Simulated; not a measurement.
Reactions of `O[SiH](O)S`.

Gas-phase electronic energies from the program, PBE0-D4/def2-TZVP geometries. CCSD(T)/CBS is the MP2 limit (def2-TZVPP, def2-QZVPP) plus CCSD(T) − MP2 in def2-TZVPP, frozen cores. This one scheme is used for every species. DFT in def2-TZVPP. For Ge, Se outer-core shells are correlated without core-valence functions, which leaves a few kJ/mol of doubt a bond. Scalar relativity is left out up to krypton. Each species was taken in one conformer, which may not be the lowest. Close contacts that the SMILES don't draw, and that count in the energies: Cl···Al 2.50 Å in `[CH3][Al]([AlH2])[CH2]Cl`.

| reaction | HF/CBS(def2) (eV) | MP2/CBS(def2) (eV) | B2PLYP (eV) | CCSD(T)/CBS(def2) (eV) |
| --- | --- | --- | --- | --- |
| `O[SiH](O)S` + `C#C[SeH]` → `O[SiH2]S` + `OC#C[SeH]` | 2.13 | 2.25 | 2.08 | 2.19 |
| `O[SiH](O)S` + `O[SiH](F)S` → `O[SiH](O)S[SiH](O)F` + H₂S | -0.04 | -0.19 | -0.13 | -0.18 |
| `O[SiH](O)S` + `[CH3][Al]([AlH2])[CH2]Cl` → `O[SiH](S)CCl` + `[CH3][Al]([OH])[AlH2]` | -0.22 | -0.25 | -0.25 | -0.23 |
| `O[SiH](O)S` + `FC#CCCCl` → `O[SiH](S)CCl` + `OCC#CF` | 1.89 | 1.86 | 1.78 | 1.79 |
| `O[SiH](O)S` + `C[O][Ge]([OH])([F])[Cl]` → `CO[SiH](O)S` + `[OH][Ge]([OH])([F])[Cl]` | -0.01 | 0.01 | 0.00 | 0.01 |
| `O[SiH](O)S` + `N[SiH2][GeH2][SH]` → `N[SiH2][SiH](O)S` + `[OH][GeH2][SH]` | 1.08 | 1.05 | 1.01 | 1.03 |

Largest T1 diagnostic: 0.012, for `[CH3][Al]([OH])[AlH2]`.

Wall-clock times of runs on species here (3 to 12 atoms): PBE0-D4/def2-TZVPP single point (18 runs), 0.25 to 7.5 s each on 2 to 4 threads, plus one NVIDIA H100 GPU for one of the runs; PBE0-D4/def2-TZVP vibrational analysis (11 runs), 2.9 s to 3 min each on 2 to 4 threads. They ran on various AMD EPYC, Arm Neoverse and Intel Xeon processors (where recorded). Some hosts and some GPUs were shared with other jobs. The program was a development build.
